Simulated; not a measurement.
Q: Coulomb parameter of the 5d shell of neutral gold in the model configuration [Xe] 4f14 5d9.5 6s1.5, as a second difference U = [E(n + 0.5) + E(n - 0.5) - 2 E(n)] / (0.5)^2 with all orbitals relaxed. "Bare": the charge of the atom changes with n. "Screened": the 6s shell takes up the change at fixed total charge, which measures U(5d,5d) + U(6s,6s) - 2 U(5d,6s). All-electron calculation, scalar-relativistic Kohn-Sham, PBE, spin-unpolarised, spherical densities, finite nucleus; Fermi nuclear charge, rms radius 5.4371 fm. Program: a radial shooting solver on a logarithmic mesh with Libxc functionals. Estimate both.

A: U(bare) = 10.053 eV, U(screened by 6s) = 1.173 eV, against the Slater integral F0(5d,5d) = 15.614 eV with frozen orbitals. The step up makes a negative ion, whose loosely bound charge lowers the bare value.

Run times: 5 timed runs behind this took 0.14 to 0.15 s of wall time each (median 0.14 s), on one thread (processor not recorded).
